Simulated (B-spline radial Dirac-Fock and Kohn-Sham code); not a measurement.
## Magnetic form factor of the 3d shell of Cm⁷⁶⁺

System: the Cm⁷⁶⁺ ion, configuration 1s2 2s2 2p6 3s2 3p6 3d2.

Method: relativistic Hartree-Fock (Dirac-Fock) wave functions, averaged over the configuration. Computed with an atomic code on a B-spline grid. ⟨j_K⟩ is the integral of the 3d radial density with the spherical Bessel function j_K(4πsr), s = sin θ/λ.

| s (Å⁻¹) | ⟨j0⟩ | ⟨j2⟩ | ⟨j4⟩ |
| --- | --- | --- | --- |
| 0 | 1.0000 | 0.0000 | 0.0000 |
| 0.07 | 0.9994 | 0.0002 | 0.0000 |
| 0.09 | 0.9990 | 0.0004 | 0.0000 |
| 0.11 | 0.9985 | 0.0006 | 0.0000 |
| 0.13 | 0.9979 | 0.0008 | 0.0000 |
| 0.16 | 0.9968 | 0.0013 | 0.0000 |
| 0.2 | 0.9950 | 0.0020 | 0.0000 |
| 0.24 | 0.9928 | 0.0029 | 0.0000 |
| 0.3 | 0.9888 | 0.0045 | 0.0000 |
| 0.36 | 0.9840 | 0.0064 | 0.0000 |
| 0.44 | 0.9761 | 0.0095 | 0.0000 |
| 0.54 | 0.9643 | 0.0142 | 0.0001 |
| 0.66 | 0.9471 | 0.0209 | 0.0002 |
| 0.8 | 0.9232 | 0.0302 | 0.0004 |
| 0.98 | 0.8870 | 0.0440 | 0.0008 |
| 1.19 | 0.8380 | 0.0624 | 0.0018 |
| 1.45 | 0.7691 | 0.0873 | 0.0037 |

Radial moments of the shell: ⟨r²⟩ = 0.01693, ⟨r⁴⟩ = 0.0004772, ⟨r⁶⟩ = 2.017e-05 in powers of bohr.
